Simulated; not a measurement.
`CC(=S)[SiH](F)Cl`, 10 atoms. Total charge 0; spin multiplicity 1. All runs use 4 threads of a server CPU on a shared host. Correlated methods freeze the cores.

(1) How many basis functions does each run have, and how long does it take? RKS ωB97M-V/def2-QZVPP energy; RHF-CCSD(T)/def2-SVP energy; RHF-CCSD(T)/def2-TZVPP energy; RKS BHLYP-D4/def2-TZVPP energy; RKS ωB97M-V/def2-SVP energy; RKS PBE0-D4/def2-TZVP frequencies; RKS PBE0-D4/def2-QZVPP energy; RKS PBE0-D4/def2-SVP energy; RKS r2SCANh-D4/def2-TZVPP energy; RHF-MP2/def2-QZVPP energy; RKS B3LYP-D4/def2-TZVPP energy and forces; RKS PBE0-D4/def2-TZVP relaxation (14 steps). (Best estimate.)

Answers

(1) The calculation gave: Other jobs shared the machine, so times are rough.

| level | job | functions | wall time | peak host memory (GiB) |
| --- | --- | --- | --- | --- |
| RKS PBE0-D4/def2-SVP | energy | 116 | 3 s | 0.51 |
| RKS ωB97M-V/def2-SVP | energy | 116 | 9.5 s | 0.51 |
| RKS BHLYP-D4/def2-TZVPP | energy | 275 | 13 s | 0.96 |
| RKS r2SCANh-D4/def2-TZVPP | energy | 275 | 16 s | 0.93 |
| RKS B3LYP-D4/def2-TZVPP | energy and forces | 275 | 17 s | 0.99 |
| RHF-CCSD(T)/def2-SVP | energy | 116 | 18 s | 0.58 |
| RKS PBE0-D4/def2-QZVPP | energy | 501 | 26 s | 2.4 |
| RKS ωB97M-V/def2-QZVPP | energy | 501 | 50 s | 2.7 |
| RHF-MP2/def2-QZVPP | energy | 501 | 83 s | 3.4 |
| RKS PBE0-D4/def2-TZVP | relaxation (14 steps) | 228 | 4.2 min | 0.75 |
| RHF-CCSD(T)/def2-TZVPP | energy | 275 | 6.7 min | 7.2 |
| RKS PBE0-D4/def2-TZVP | frequencies | 228 | 8 min | 0.76 |

B3LYP here is the variant with VWN-RPA as its local correlation; programs differ in this.
